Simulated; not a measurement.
Task: The mean radii <r> (bohr) of the occupied orbitals of an atom or ion are listed with their occupations. Calculated with a radial shooting solver on a logarithmic mesh with Libxc functionals: scalar-relativistic Kohn-Sham, PBE, spin-polarised, spherical densities, finite nucleus; Fermi nuclear charge, rms radius of each element as measured or else 0.836 A^(1/3) + 0.57 fm.

orbital  occ.      <r>
1s up       1  0.01480
1s down     1  0.01480
2s up       1  0.06222
2s down     1  0.06222
2p up       3  0.05718
2p down     3  0.05718
3s up       1   0.1605
3s down     1   0.1605
3p up       3   0.1635
3p down     3   0.1634
3d up       5   0.1483
3d down     5   0.1483
4s up       1   0.3492
4p up       3   0.3734
4p down     3   0.3736
4d up       5   0.3886
4d down     5   0.3889
4f up       7   0.3912
4f down     7   0.3917
5s up       1   0.7404
5s down     1   0.7408
5p up       3   0.8328
5p down     3   0.8333
5d up       5    1.001
5d down     5    1.001
6s up       1    1.691
6s down     1    1.689
6p up       3    2.100
6p down     3    2.089
7s up       1    4.308

Name the element and its charge.

Result: Z = 87, francium, charge +1: Fr+ in [Ar] 3d10 4s(up 1, down 0) 4p6 4d10 4f14 5s2 5p6 5d10 6s2 6p6 7s1. The 1s radius gives Z: for a bare nucleus <r> = (2 gamma + 1)/(2Z) with gamma = sqrt(1 - (Z/c)^2), 0.01463 bohr for Z = 87, and screening makes it slightly larger (0.01480 here). The occupations add up to 86, and the charge is Z minus that.

Cost: the calculation behind this took 0.4 s of wall time on one thread of Arm Neoverse N1. The host was shared, so the time is rough.
